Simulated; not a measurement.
A set of 12 reactions (isomerisation), with CCSD(T)/CBS values in kJ/mol:

```
                                 reaction      ΔE
          `C[Si]1(F)BN1` → `FC1NB[SiH2]1`   265.7
`C[SiH2]O[SiH2]Cl` → `O[SiH2]C([SiH3])Cl`   289.4
                  `C=C1CC1=N` → `C=CCC#N`  -195.5
          `[SiH3]C(Cl)Cl` → `ClC[SiH2]Cl`  -173.8
  `O[CH](Cl)[GeH3]` → `[OH][GeH2][CH2]Cl`  -109.9
                      `CCNCC` → `CC(C)CN`   -30.5
                    `C=COBC` → `B/C=C/CO`   170.4
                     `C=COBC` → `CB1OC1C`    12.7
          `C1=NC[SiH2]1` → `N=C1C[SiH2]1`    64.5
       `N=[C](S)[SnH3]` → `C[S][Sn][NH2]`  -288.0
  `C=N[SiH2]O[SiH3]` → `[SiH3]N[SiH]1CO1`   103.5
                       `FC1CC1` → `C=CCF`   -30.1
```

Calculated with an electronic-structure code (gas phase, PBE0-D4/def2-TZVP geometries, no zero-point term in ΔE). CBS: MP2 limit from def2 TZ/QZ plus the TZ coupled-cluster correction, frozen cores. This one scheme is used for every species. DFT in def2-TZVPP. B3LYP here is the variant with VWN-RPA as its local correlation; programs differ in this. Elements past krypton have def2 core potentials. For Ge, Sn outer-core shells are correlated without core-valence functions, which leaves a few kJ/mol of doubt a bond. Scalar relativity is left out up to krypton. Each species was taken in one conformer, which may not be the lowest. Close contacts that the SMILES don't draw, and that count in the energies: Si···N 2.41 Å in `FC1NB[SiH2]1`.

Give the mean, mean absolute and largest difference (level minus CCSD(T)/CBS, kJ/mol) for: PBE-D4, r2SCAN-D4, B3LYP-D4, ωB97X-V, ωB97M-V, B2PLYP, PBE, r2SCAN, B3LYP, HF/def2-TZVPP, SCS-MP2/def2-TZVPP, HF/def2-QZVPP, MP2/def2-QZVPP, SCS-MP2/def2-QZVPP. (An estimate is asked.)

Computed: 
| level | mean | mean absolute | largest |
| --- | --- | --- | --- |
| PBE-D4 | 0.2 | 15.9 | 47.3 |
| r2SCAN-D4 | 2.7 | 9.1 | 33.8 |
| B3LYP-D4 | 2.3 | 7.2 | 18.4 |
| ωB97X-V | 1.9 | 7.8 | 17.4 |
| ωB97M-V | 1.6 | 5.0 | 10.1 |
| B2PLYP | 1.2 | 3.1 | 7.3 |
| PBE | 0.3 | 15.9 | 47.4 |
| r2SCAN | 2.7 | 9.2 | 33.9 |
| B3LYP | 2.4 | 6.9 | 18.6 |
| HF/def2-TZVPP | 5.2 | 17.1 | 47.9 |
| SCS-MP2/def2-TZVPP | -0.1 | 4.6 | -15.0 |
| HF/def2-QZVPP | 5.7 | 17.1 | 48.4 |
| MP2/def2-QZVPP | -1.4 | 6.8 | -14.9 |
| SCS-MP2/def2-QZVPP | -0.5 | 5.0 | -12.9 |

The largest T1 diagnostic in the set is 0.016, for `C[S][Sn][NH2]` (customary mark 0.02).

CCSD(T)/CBS is a level of theory with its own doubt, and the functionals carry their triple-zeta basis error, so these figures describe this set and don't rank the functionals.

Wall times of runs on species here (8 to 16 atoms): PBE-D4/def2-TZVPP single point (23 runs), 0.8 to 5.5 s each on 2 to 4 threads; B3LYP-D4/def2-TZVPP single point (23 runs), 1.4 to 12 s each on 2 to 4 threads; CCSD(T)/def2-QZVPP single point, 7 s on one NVIDIA H100 GPU, with 2 threads; wB97M-V/def2-TZVPP single point (23 runs), 3 to 25 s each on 2 to 4 threads; PBE0-D4/def2-TZVP relaxation (23 runs), 9 s to 3.2 min each on 2 to 4 threads; PBE0-D4/def2-TZVP vibrational analysis (16 runs), 61 s to 5.6 min each on 2 to 4 threads. They ran on various AMD EPYC, Arm Neoverse and Intel Xeon processors (where recorded). Some hosts and some GPUs were shared, and the program was a development build.
